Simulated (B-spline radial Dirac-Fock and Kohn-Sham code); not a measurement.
Z = 114 (flerovium), transition energy 55.3 keV. Model: a Dirac-Hartree-Slater potential of the neutral atom with a Latter tail (no hole, which puts coefficients of high multipoles low close above an edge), finite nucleus with surface currents. Program: a radial finite-basis atomic code. The K shell is not open to conversion at this energy. Subshells that would emit electrons below 1 keV are left out.

Question: A pure transition shows α(L) = 5960, L1/L2 = 16.3 and L1/L3 = 2.40. What is its multipolarity?
A. M3
B. E1
C. M2
D. E2
E. M1
F. E4
G. E3
H. M4

Answer: C. For comparison, α(L), L1/L2, L1/L3 are E1 0.681, 0.429, 0.473; E2 1080, 0.0465, 0.0810; E3 28100, 0.0170, 0.0324; E4 276000, 0.00925, 0.0124; M1 215, 5.04, 560; M3 244000, 25.3, 0.159; M4 5.91e+06, 28.7, 0.0266.

Values without a named source are computed, but for edge energies of neutral atoms, which are taken from tables.
